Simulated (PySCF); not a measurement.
**Computed spin Hamiltonian**

Compound: C₅H₉NO (charge +1 and doublet state).
Z-matrix (Å and degrees, GFN2-xTB geometry), rows numbered from 1:
```
C 
C   1  1.4879
O   2  1.1924  1  128.12
N   2  1.4301  1  112.53  3   179.86
C   4  1.3626  2  121.44  1  -169.19
C   5  1.5409  4  119.28  2  -163.99
C   6  1.4609  5   62.79  4  -109.62
H   1  1.0889  2  111.46  3  -122.26
H   1  1.0874  2  109.28  3    -1.76
H   1  1.0902  2  109.57  3   117.83
H   4  1.0170  2  118.07  1    -1.23
H   5  1.0872  4  112.67  2   -15.01
H   6  1.0827  5  113.12  7  -112.61
H   6  1.0810  5  116.85  7   111.04
H   7  1.0811  5  116.15  6  -110.87
H   7  1.0810  5  113.34  6   112.87
```

The hyperfine couplings belong to this conformer and change with its torsions.

The species is `CC(=[O+])NC1CC1` [radical] (charge +1).

Computed, not measured: UKS B3LYP, pcH-1 on C H N O, non-relativistic, mean-field spin-orbit, GIAO in PySCF. The structure is a single GFN2-xTB conformer in the gas phase; no vibrational or solvent corrections. The geometry wasn't refined by DFT: couplings that depend on bond lengths, twists or pyramidal angles can differ widely from those at the functional's own minimum, by a factor of two or more for some ions and for spin on atoms past the first row. The SCF solution wasn't tested for stability.

- g1, g2, g3: 2.00250, 2.00406, 2.00633
- g_iso: 2.00430
- Form of g: rhombic: the two nearest values differ by 41 % of g3 − g1
- ⟨S²⟩: 0.7561 (exact 0.7500)
- α and β electrons: 27, 26
- HOMO–LUMO gap, α and β orbitals: 7.63, 2.61 eV

Hyperfine couplings atom by atom, in 10⁻⁴ cm⁻¹; T1 to T3 are the principal values of the dipolar part; ρ(0) is the spin density at the nucleus (1 × 10⁻⁴ cm⁻¹ = 2.998 MHz):

```tsv
atom	isotope	a_iso	T1	T2	T3	Mulliken spin population	ρ(0) (bohr⁻³)
C1	13C	0.2	-0.4	-0.2	0.6	0.01	0.0005
C2	13C	-6.4	-3.8	1.2	2.6	-0.07	-0.0172
O3	17O	-2.6	-14.5	7.0	7.5	0.14	0.0131
N4	14N	7.4	-7.9	-7.9	15.8	0.47	0.0684
C5	13C	-5.1	-7.7	-6.5	14.2	0.16	-0.0136
C6	13C	4.0	-4.8	-4.6	9.4	0.11	0.0108
C7	13C	8.3	-7.1	-6.8	13.8	0.19	0.0220
H8	1H	-0.9	-0.8	-0.6	1.4	0.00	-0.0006
H9	1H	-0.4	-0.5	-0.3	0.8	0.00	-0.0002
H10	1H	0.3	-0.8	-0.5	1.2	0.00	0.0002
H11	1H	-11.9	-8.6	-2.6	11.1	-0.02	-0.0080
H12	1H	-2.8	-2.8	-1.8	4.6	-0.01	-0.0019
H13	1H	14.9	-2.6	-0.5	3.1	0.01	0.0100
H14	1H	0.2	-2.7	-0.1	2.8	0.00	0.0001
H15	1H	-1.4	-3.5	-0.3	3.8	0.00	-0.0009
H16	1H	9.3	-3.4	-0.7	4.1	0.01	0.0062
```

The Mulliken spin populations are largest on N4 (+0.47), C7 (+0.19), C5 (+0.16) and O3 (+0.14).

The SMILES `CC(=[O+])NC1CC1` draws the unpaired electron on O3, whose computed spin population is only +0.14.

Axes: g3 points within 5° of the N4–H11 bond.

Under fast tumbling the dipolar parts average out, and these isotropic splittings remain: 2 × 1H (H13/H16, I = 1/2, 3 lines) with 1.30 mT, 1 × 1H (H11, I = 1/2, 2 lines) with 1.27 mT, 1 × 14N (N4, I = 1, 3 lines) with 0.79 mT, 1 × 1H (H12, I = 1/2, 2 lines) with 0.30 mT, 2 × 1H (H14/H15, I = 1/2, 3 lines) with 0.06 mT and 3 × 1H (H8/H9/H10, I = 1/2, 4 lines) with 0.03 mT.

Class means assume fast exchange of nuclei equivalent by connectivity; if that motion is slow, each nucleus keeps its own coupling. The 1H value of +36.3 MHz is a mean of couplings from 27.9 to 44.8 MHz in this one geometry, not an average over conformers.

The 17O coupling of O3 (-7.9 MHz) shows only in satellite lines or after enrichment, since that isotope makes up about 0.038 % of natural oxygen.

The 13C coupling of C2 (-19.3 MHz) shows only in satellite lines or after enrichment, since that isotope makes up about 1.07 % of natural carbon.

The spin density at the nucleus, in bohr⁻³, is negative for C2 (-0.0172), C5 (-0.0136) and H11 (-0.0080), for instance. A restricted open-shell determinant has no negative spin density anywhere; here it arises because α and β orbitals differ (spin polarisation).

Timing: the PySCF run behind this (16 atoms in its input) took 69 s of wall time on one thread of Arm Neoverse V1, with a peak memory of 0.97 GiB. The host was shared with other jobs.
